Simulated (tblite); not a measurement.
C5H5OS (doublet state).
SMILES with atom numbers: `[CH:1]#[C:2][CH2:3][S:4][CH2:5][C:6]=[O:7]` (hydrogens: H8 on C1; H9, H10 on C3; H11, H12 on C5)

Cartesian coordinates in Å at the GFN2-xTB level; atoms count from 1:
```
atom  x, y, z in Å
C1    -1.4232    1.4902    0.5225
C2    -1.3786    0.4240   -0.0232
C3    -1.2338   -0.8736   -0.6234
S4     0.2048   -1.7532    0.1069
C5     1.4973   -0.5597   -0.3605
C6     1.3199    0.7829    0.2478
O7     1.7047    1.8489   -0.1180
H8    -1.4887    2.4328    0.9778
H9    -2.0983   -1.5048   -0.4162
H10   -1.0763   -0.7998   -1.7018
H11    2.4266   -0.9742    0.0349
H12    1.5467   -0.5142   -1.4550
```

Computed values, GFN2-xTB/tblite, gas phase, harmonic and unscaled. The method is semi-empirical: single wavenumbers can be off by several per cent or more. One conformer, not necessarily the lowest. Open shells enter through the occupations alone, without spin polarisation, and single modes of such species can be off by tens of per cent.

Harmonic wavenumbers (cm⁻¹): 34.6, 89.2, 117.8, 174.5, 199.9, 274.6, 291.6, 393.7, 439.1, 636.4, 643.1, 710.1, 720.1, 786.9, 866.4, 906.8, 1003.7, 1037.6, 1108.6, 1162.0, 1195.0, 1346.8, 1400.5, 1880.5, 2275.2, 2865.3, 2947.9, 2978.7, 2990.0, 3399.6.

A = 2797, B = 2137, C = 1308 MHz; mass 113.006 u (most abundant isotopes); point group C1, symmetry number 1; spin multiplicity 2.

Problem. What is the zero-point energy?

Solution. ½Σν̃ = 17438 cm⁻¹ = 49.86 kcal/mol.

Problem. What is S at 500 K and 1 bar for an ideal gas of classical rigid rotors and harmonic oscillators?

Solution. Translation 42.68, rotation 29.65, vibration 38.34, spin (R ln 2) 1.38: S = 112.0 cal/(mol K).

Problem. And Cp and H(500 K) − H(0)?

Solution. Cp = 40.92 cal/(mol K), of which vibrations give 32.97 (their classical limit is 30 R = 59.6); H(500 K) − H(0) = 13.31 kcal/mol without the zero-point energy, 9.34 from vibrations.

Problem. Blend soft modes into free rotors: weight 1/[1 + (100 cm⁻¹/ν̃)⁴] for the oscillator and the rest for a rotor with moment μB/(μ + B), μ = h/(8π²ν), B = 10⁻⁴⁴ kg m². What vibrational entropy results?

Solution. 35.07 cal/(mol K) in place of 38.34, which changes −T·S at 500 K by +1.63 kcal/mol.

Problem. How do the functions run with temperature in this model?

Solution. 
```csv
T (K),S (cal/(mol K)),Cp (cal/(mol K)),H − H(0) (kcal/mol),G − H(0) (kcal/mol),ln q(vib)
150,76.2,20.8,2.18,-9.25,2.76
250,88.4,27.6,4.60,-17.50,4.92
298.15,93.6,30.7,6.01,-21.89,5.92
400,103.4,36.4,9.44,-31.93,7.97
600,119.8,44.5,17.59,-54.31,11.73
900,139.4,51.9,32.15,-93.32,16.73
```

q(vib) and H(0) count from the zero-point level.

Problem. What must be added to the electronic energy to get the Gibbs energy at 500 K and 1 bar?

Solution. ZPE + [H(500 K) − H(0)] − T·S = 49.86 + 13.31 − 56.02 = 7.15 kcal/mol.

Problem. Which modes carry the vibrational entropy at 500 K?

Solution. 34.6 cm⁻¹: 6.57; 89.2 cm⁻¹: 4.70; 117.8 cm⁻¹: 4.15; 174.5 cm⁻¹: 3.38; 199.9 cm⁻¹: 3.11; 274.6 cm⁻¹: 2.51 cal/(mol K); the other 24 give 13.93 together.

Hindered rotation and anharmonicity are outside this model. Other conformers, if any are populated, would add a mixing term that is left out. The structure is chiral; the term R ln 2 for an equal mix with its mirror image is left out.

Cost: the GFN2-xTB harmonic vibrations run behind this (12 atoms in its input) took 0.26 s on one thread of Arm Neoverse V2. The host was shared, so the time is rough.
